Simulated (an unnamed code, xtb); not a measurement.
Stretching the Be1–H2 bond in BeClH (SMILES [BeH][Cl]) (multiplicity 1 held, fragments rigid). Energies count from the point at 1.323 Å.
Geometry at that point (charge 0, multiplicity 1):
```csv
atom,x (Å),y (Å),z (Å)
Be,0.0000,0.0000,-1.3353
H,0.0000,0.0000,-2.6579
Cl,0.0000,0.0000,0.4705
```

```json
[
 {"level": "GFN2-xTB", "energy at R = 4.233 Å (eV)": "5.030", "cost": "-"},
 {"level": "R-HF/aug-cc-pV(D+d)Z", "energy at R = 4.233 Å (eV)": "6.662", "cost": "-"},
 {"level": "U-HF/aug-cc-pV(D+d)Z", "energy at R = 4.233 Å (eV)": "3.172", "cost": "-"},
 {"level": "R-MP2/aug-cc-pV(D+d)Z", "energy at R = 4.233 Å (eV)": "5.430", "cost": "-"},
 {"level": "U-MP2/aug-cc-pV(D+d)Z", "energy at R = 4.233 Å (eV)": "3.822", "cost": "-"},
 {"level": "R-SCS-MP2/aug-cc-pV(D+d)Z", "energy at R = 4.233 Å (eV)": "5.215", "cost": "-"},
 {"level": "U-SCS-MP2/aug-cc-pV(D+d)Z", "energy at R = 4.233 Å (eV)": "3.960", "cost": "-"},
 {"level": "R-CCSD/aug-cc-pV(D+d)Z", "energy at R = 4.233 Å (eV)": "4.141", "cost": "-"},
 {"level": "U-CCSD/aug-cc-pV(D+d)Z", "energy at R = 4.233 Å (eV)": "4.009", "cost": "-"},
 {"level": "R-CCSD(T)/aug-cc-pV(D+d)Z", "energy at R = 4.233 Å (eV)": "3.834", "cost": "-"},
 {"level": "U-CCSD(T)/aug-cc-pV(D+d)Z", "energy at R = 4.233 Å (eV)": "4.007", "cost": "-"},
 {"level": "R-CCSDT/aug-cc-pV(D+d)Z", "energy at R = 4.233 Å (eV)": "4.002", "cost": "-"},
 {"level": "R-CCSDT(Q)/aug-cc-pV(D+d)Z", "energy at R = 4.233 Å (eV)": "3.986", "cost": "-"},
 {"level": "CASSCF(2,2)/aug-cc-pV(D+d)Z", "energy at R = 4.233 Å (eV)": "3.519", "cost": "-"},
 {"level": "SC-NEVPT2 on CASSCF(2,2)/aug-cc-pV(D+d)Z", "energy at R = 4.233 Å (eV)": "3.788", "cost": "×1"},
 {"level": "FIC-NEVPT4(SD) on CASSCF(2,2)/aug-cc-pV(D+d)Z", "energy at R = 4.233 Å (eV)": "3.961", "cost": "×1"},
 {"level": "FIC-MRCISD on CASSCF(2,2)/aug-cc-pV(D+d)Z", "energy at R = 4.233 Å (eV)": "3.933", "cost": "-"},
 {"level": "FIC-MRCISD+Q on CASSCF(2,2)/aug-cc-pV(D+d)Z", "energy at R = 4.233 Å (eV)": "3.994", "cost": "×1"}
]
```

The rows run from 3.172 (U-HF/aug-cc-pV(D+d)Z) to 6.662 eV (R-HF/aug-cc-pV(D+d)Z). In aug-cc-pV(D+d)Z the value moves R-HF 6.662, R-MP2 5.430, R-CCSD 4.141, R-CCSD(T) 3.834, a shift of -2.828 from R-HF to R-CCSD(T). At this long bond R-CCSD ends too high and R-CCSD(T) too low (R-CCSDT(Q) gives 3.986 and FIC-MRCISD+Q 3.994 eV), which is a failure of these methods on a closed-shell reference and not the bond's true energy.

Restricted levels (R-, RO-) in cc, def2 and unpolarised 6-31G sets keep to the state of the molecule at rest. U- levels take the lowest unrestricted solution at each point, which mixes spins at long bonds. Active spaces are followed from a long bond inwards. Levels need not reach the same state.

Frozen-core correlation.

Doubts at one or more of the structures used: a restricted determinant that unrestricted orbitals would lower (R-HF/aug-cc-pV(D+d)Z, R-MP2/aug-cc-pV(D+d)Z, R-SCS-MP2/aug-cc-pV(D+d)Z, R-CCSD/aug-cc-pV(D+d)Z, R-CCSD(T)/aug-cc-pV(D+d)Z, R-CCSDT/aug-cc-pV(D+d)Z, R-CCSDT(Q)/aug-cc-pV(D+d)Z); a spin-contaminated determinant (U-HF/aug-cc-pV(D+d)Z, U-MP2/aug-cc-pV(D+d)Z, U-SCS-MP2/aug-cc-pV(D+d)Z, U-CCSD/aug-cc-pV(D+d)Z, U-CCSD(T)/aug-cc-pV(D+d)Z); other coupled-cluster roots lie near (R-CCSD/aug-cc-pV(D+d)Z, R-CCSD(T)/aug-cc-pV(D+d)Z, R-CCSDT/aug-cc-pV(D+d)Z, R-CCSDT(Q)/aug-cc-pV(D+d)Z); T1 above 0.05 (R-CCSD/aug-cc-pV(D+d)Z, R-CCSD(T)/aug-cc-pV(D+d)Z, R-CCSDT/aug-cc-pV(D+d)Z, R-CCSDT(Q)/aug-cc-pV(D+d)Z).

Programs: unnamed code (Gaussian basis) for Hartree–Fock, density functionals and correlated methods; xtb for the GFN methods.  The GFN methods have no spin term and hold the electronic entropy of 300 K.

Costs are rough ratios of core time to FIC-NEVPT4(SD) on CASSCF(2,2)/aug-cc-pV(D+d)Z (about 1.9 s over the structures, on one shared machine); a dash marks a level with no comparable run of its own.

The unnamed code is an electronic-structure program.
